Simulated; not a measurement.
Born–Oppenheimer molecular dynamics of GeH6O (8 atoms, charge 0, multiplicity 1). It starts at the highest image of a converged band. Of that band: Beside the main top the profile has a ripple of under 15 meV (maxima at images 2, 5), which may be a very shallow well or noise. Neighbouring images differ by up to 1.4 eV, so the band resolves the path poorly. A vibrational analysis at the climbing image gives one clearly imaginary mode, 1333i cm⁻¹: a first-order saddle point.

Computed with RKS PBE0-D4/def2-SVP.

```
ensemble                      : NVE (velocity Verlet)
time step                     : 0.5 fs
steps asked                   : 200
starting velocities drawn for : 300 K
seed                          : 2632
```

First frame:

```xyz
8
Properties=species:S:1:pos:R:3
Ge -0.387 0.376 -0.509
O 0.623 -1.101 0.417
H 0.131 1.825 -0.462
H -1.911 0.203 -0.498
H 0.124 -0.202 -1.864
H 0.253 -0.392 1.258
H -0.408 0.461 1.409
H 1.576 -1.170 0.249
```

**Question.** How far do the bonds stretch over the last three quarters of this one trajectory? (Pairs bonded in most of those frames.)

**Answer.** 
| bond | mean (Å) | spread (Å) | shortest | longest |
| --- | --- | --- | --- | --- |
| Ge1–O2 | 1.791 | 0.128 | 1.62 | 2.00 |
| Ge1–H3 | 1.547 | 0.042 | 1.48 | 1.62 |
| Ge1–H4 | 1.540 | 0.031 | 1.49 | 1.59 |
| Ge1–H5 | 1.550 | 0.017 | 1.52 | 1.58 |
| O2–H8 | 0.967 | 0.035 | 0.91 | 1.03 |
| H6–H7 | 0.773 | 0.061 | 0.68 | 0.86 |

Mean temperature of the second half: 1788 K. The conserved energy stayed within 0.68 meV per atom of its start (net change 0.22 meV per atom), so the integration is sound. The system heated up, since it started high on the potential surface and ran downhill. A run of 0.1 ps of so small a system gives no equilibrium averages. The orbitals stay closed-shell, which can raise the energy where a bond breaks towards radicals; this wasn't checked here.

Time of the run: 3 min on 2 threads of Arm Neoverse V2, on a shared host, peak memory 0.17 GiB.
